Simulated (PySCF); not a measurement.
## A survey of ¹⁹F NMR shifts

[PySCF: shieldings: GIAO PBE0/pcSseg-1; geometry: GFN2-xTB; no solvent; non-relativistic Hamiltonian; one computed conformer; rapidly exchanging positions averaged]

Shieldings were converted by a linear fit to measured shifts: ¹⁹F (scatter 6.0 ppm rms, 7.0 ppm with the 5 outliers that the fit left out vs CFCl3, solution or neat liquid, with a term for F on sp3 carbon). Occasional misses reach two or three times the rms, and more in compound classes unlike the fitted ones.

(1) Give the ¹⁹F shifts of `Fc1ccc(Cl)c(F)c1`, `C=C/C=N/N=C(/CC)C(F)(F)F`, `FC(F)(Cl)C(Cl)(Cl)Cl`, `N#CC1(F)C(F)=C1F`, `C=C/C(=N\N=C\CC)C(F)(F)F`.

(2) Order these by ¹⁹F shift, lowest first.
A. CP(C)C/P=C/F
B. CCc1nc(C(F)(F)F)ccp1
C. O=C(O)CSC1=C(F)C1

Results:

(1) 
```json
{"compound": "[F:1][c:2]1[cH:3][cH:4][c:5]([Cl:6])[c:7]([F:8])[cH:9]1", "environment": "F8: aryl fluorine", "δ (ppm)": "-108.7"}
{"compound": "[F:1][c:2]1[cH:3][cH:4][c:5]([Cl:6])[c:7]([F:8])[cH:9]1", "environment": "F1: aryl fluorine", "δ (ppm)": "-110.8"}
{"compound": "C=C/C=N/N=C(/CC)C(F)(F)F", "environment": "fluorine of a CF3 group (×3)", "δ (ppm)": "-63.0"}
{"compound": "FC(F)(Cl)C(Cl)(Cl)Cl", "environment": "fluorine of a CF2 group (×2)", "δ (ppm)": "-58.5"}
{"compound": "[N:1]#[C:2][C:3]1([F:4])[C:5]([F:6])=[C:7]1[F:8]", "environment": "F4: fluorine on an sp3 carbon", "δ (ppm)": "-110.7"}
{"compound": "[N:1]#[C:2][C:3]1([F:4])[C:5]([F:6])=[C:7]1[F:8]", "environment": "F6/8: vinylic fluorine (×2)", "δ (ppm)": "-146.5"}
{"compound": "C=C/C(=N\\N=C\\CC)C(F)(F)F", "environment": "fluorine of a CF3 group (×3)", "δ (ppm)": "-65.3"}
```

(2) C (-149.0 ppm, vinylic fluorine), B (-66.5 ppm, fluorine of a CF3 group), A (-53.3 ppm, fluorine bonded to C).

Time and hardware: 8 timed runs behind this (PBE0/pcSseg-1 NMR shielding; inputs of 8 to 21 atoms) needed 17 s to 3.1 min of wall time each (median 60 s), on one thread of various AMD EPYC and Arm Neoverse processors (where recorded). Some hosts were shared, so the times are rough.
